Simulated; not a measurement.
Pulling on the Cd1–H2 bond in BrCdH (SMILES [Br][CdH]) (multiplicity 1 held, fragments rigid). Energies count from the point at 1.659 Å.
Geometry at that point (charge 0, multiplicity 1):
```csv
atom,x (Å),y (Å),z (Å)
Cd,0.0000,0.0000,-0.9978
H,0.0000,0.0000,-2.6564
Br,0.0000,0.0000,1.4443
```

R- and RO- levels are restricted; in cc, def2 and unpolarised 6-31G sets they are followed outwards from rest. Active spaces are followed from a long bond inwards. Curves can end on different states.

Cores are frozen in the correlated methods. Filled d and f shells under p-block atoms count as core.

Run with an electronic-structure code (Gaussian basis) for Hartree–Fock, density functionals and correlated methods. Values without a source in brackets are computed. In def2 rows elements past Kr take small-core potentials, without spin–orbit coupling.

R-PBE/def2-TZVPP gives 4.174 eV for the energy at R = 5.308 Å.

Where do these levels fall relative to PBE: R-r2SCAN/def2-TZVPP, R-B3LYP/def2-TZVPP, R-wB97X-V/def2-TZVPP, R-MP2/def2-TZVPP, R-CCSD(T)/def2-TZVPP, SC-NEVPT2 on CASSCF(2,2)/def2-TZVPP, FIC-MRCISD+Q on CASSCF(2,2)/def2-TZVPP.

R-r2SCAN/def2-TZVPP 0.398; R-B3LYP/def2-TZVPP 0.391; R-wB97X-V/def2-TZVPP 1.779; R-MP2/def2-TZVPP 0.392; R-CCSD(T)/def2-TZVPP -1.703; SC-NEVPT2 on CASSCF(2,2)/def2-TZVPP -1.209; FIC-MRCISD+Q on CASSCF(2,2)/def2-TZVPP -1.086 eV. 4 of 7 lie above PBE; the widest gap is to R-wB97X-V/def2-TZVPP. R-CCSD(T) falls below both multireference levels here because coupled cluster on a closed-shell reference breaks down at so long a bond: its value is a failure of the method, not the bond's true energy.

Doubts at one or more of the structures used: a restricted determinant that unrestricted orbitals would lower (R-PBE/def2-TZVPP, R-r2SCAN/def2-TZVPP, R-B3LYP/def2-TZVPP, R-wB97X-V/def2-TZVPP, R-MP2/def2-TZVPP, R-CCSD(T)/def2-TZVPP); other coupled-cluster roots lie near (R-CCSD(T)/def2-TZVPP); T1 above 0.05 (R-CCSD(T)/def2-TZVPP).

The program is a code for electronic structure.
